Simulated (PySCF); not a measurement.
H₂Al, charge +1, singlet, geometry from GFN2-xTB (such geometries of metal compounds can be far from the true shape).

Input for PySCF:
```python
from pyscf import gto, scf, dft

mol = gto.Mole()
mol.atom = '''
    Al    0.000000    0.000000    0.000000
    H    -0.000000   -0.000000   -1.524591
    H     0.000000    0.000000    1.524591
'''
mol.basis = 'sto-3g'
mol.charge = 1
mol.spin = 0
mol.verbose = 4
mol.build()

mf = dft.RKS(mol)
mf.xc = 'wb97x_v'
mf.kernel()
```

What does this run give for the total energy, nuclear repulsion energy, Mulliken (on the basis functions themselves) charges in atom order, number of basis functions, HOMO-LUMO gap, HOMO energy?


The total energy is -240.4202 Eh and the nuclear repulsion energy is 9.1980 Eh. The Mulliken (on the basis functions themselves) charges in atom order is Al1 1.14, H2 -0.07, H3 -0.07, the number of basis functions comes out as 11 and the HOMO-LUMO gap is 15.73 eV. The HOMO energy is -17.65 eV.

Roughly what does it cost on one core?

around 11 core-seconds (rough).
